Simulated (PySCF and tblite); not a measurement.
Results of a calculation; reference values are marked as such.
C₅H₃FN₂O, numbered as in [O:1]=[CH:2][c:3]1[cH:4][n:5][cH:6][n:7][c:8]1[F:9]. Conformers came from 60 starts (ETKDG and KDG, MMFF94s, GFN2-xTB); geometries are GFN2-xTB. Energies: PBE0-D3(BJ)/def2-SVP (IEF-PCM, dichloromethane), with GFN2-xTB thermal terms (modes under about 100 cm⁻¹ blended into free rotors). Symmetry numbers and mirror images are counted. Conformers within 2.5 kcal/mol (GFN2-xTB free energy) were kept, 2 at most. GIAO shieldings: WP04/pcSseg-1 (IEF-PCM, dichloromethane). Shifts are against TMS (¹H), TMS (¹³C) at the same level. (PySCF 2.14, tblite 0.8.)

Torsions listed: O1–C2–C3–C4.

```
conformer  shape  point group  mirror pair  ΔE(DFT)  Δ(G−E) at 350 K  δ C4 (ppm)
        1     0°           Cs           no     0.00             0.00       169.5
        2   180°           Cs           no     0.86             0.01       174.6
```

Energies in kcal/mol; the thermal term leaves out symmetry numbers and mirror images.

(1) Work out the weights at 350 K and the ¹³C shift of C4 under fast exchange.

## Answers

(1) RT = 0.696 kcal/mol. Each conformer gets RT ln(σ/g), with σ the rotational symmetry number and g = 2 for a mirror pair: 1: σ = 1, g = 1, G = 0.00 + 0.00 + 0.00 = 0.00, 0.00 above the lowest, exp(−ΔG/RT) = 1.000; 2: σ = 1, g = 1, G = 0.86 + 0.01 + 0.00 = 0.87, 0.87 above the lowest, exp(−ΔG/RT) = 0.287. The sum is 1.287, so the weights are 77.7, 22.3 %. The averaged shift is 170.7 ppm. At 298.15 K it is 170.5 ppm. At 298.15 K the leading conformer alone gives 169.5 ppm and bare DFT energies give 170.5 ppm.


Conformer gaps in def2-SVP on xTB geometries can be 2 kcal/mol too large for S=O, P=O and other polar bonds.

Time and hardware: the calculation behind this (12 atoms in its input) needed 94 s of wall time on one thread of Intel Xeon Platinum 8488C. The host was shared, so the time is rough.
